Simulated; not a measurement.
Two isomers of C2H6AlN: A = `C[CH]1[NH][AlH]1`, B = `C[N]1[CH2][AlH]1`.

Calculated with an electronic-structure code (gas phase, PBE0-D4/def2-TZVP geometries, no zero-point term in ΔE). CBS: MP2 limit from def2 TZ/QZ plus the TZ coupled-cluster correction, frozen cores. Functionals use def2-TZVPP. B3LYP here is the variant with VWN-RPA as its local correlation; programs differ in this.

A:

```xyz
10

C     0.866   -0.387    0.948
C     0.314   -0.103   -0.426
N    -0.604    1.082   -0.543
Al   -1.522   -0.306   -0.986
H     1.403   -1.340    0.963
H     1.576    0.391    1.262
H     0.078   -0.432    1.705
H     1.112   -0.104   -1.176
H    -0.275    2.009   -0.327
H    -2.948   -0.810   -1.419
```

B:

```xyz
10

C    -0.310   -0.734   -1.167
N    -0.216   -0.188    0.144
C     0.727    0.945    0.430
Al   -0.371    0.203    1.814
H    -1.041   -1.546   -1.190
H    -0.622    0.023   -1.901
H     0.655   -1.138   -1.509
H     1.787    0.698    0.306
H     0.489    1.878   -0.092
H    -1.098   -0.140    3.165
```

**Question.** Which isomer does CCSD(T)/CBS put lower? Give the gap. (An estimate is asked.)

**Answer.** Computed: A, by 25.5 kJ/mol.

**Question.** Give E(B) − E(A) in kJ/mol with B3LYP-D4, B3LYP, r2SCAN-D4, LDA (SPW92), B2PLYP, CCSD(T)/def2-SVP, MP2/def2-TZVPP. (Best estimate.)

**Answer.** The calculation gave: B3LYP-D4 20.0, B3LYP 19.9, r2SCAN-D4 22.7, LDA (SPW92) 22.0, B2PLYP 21.2, CCSD(T)/def2-SVP 19.4, MP2/def2-TZVPP 23.5. None reverses the order clearly.

**Question.** Does the order hold for the free energy at 298.15 K (harmonic terms from PBE0-D4)? (Best estimate.)

**Answer.** The program gave: Yes: G(B) − G(A) = +25.5 kJ/mol.

Largest T1 diagnostic: 0.015.

At CCSD(T), def2-SVP lies −6.1 kJ/mol from the extrapolated value and def2-TZVPP −2.5 kJ/mol. In def2-TZVPP, CCSD(T) changes the Hartree–Fock value by +3.4 kJ/mol (the triples alone add +0.2 kJ/mol) and MP2 changes it by +4.0 kJ/mol.

Wall-clock times of runs on species here (10 atoms): PBE0-D4/def2-TZVPP single point (2 runs), 2 to 2.9 s each; CCSD(T)/def2-SVP single point (2 runs), 2.2 to 2.9 s each; B3LYP-D4/def2-TZVPP single point (2 runs), 3.1 to 4.7 s each; PBE0-D4/def2-TZVP relaxation (2 runs), 17 to 29 s each; CCSD(T)/def2-TZVPP single point (2 runs), 40 to 74 s each; PBE0-D4/def2-TZVP vibrational analysis (2 runs), 91 s to 2.3 min each. They ran on 2 threads of Arm Neoverse V2 or Intel Xeon Platinum 8581C. The hosts were shared, and the program was a development build.
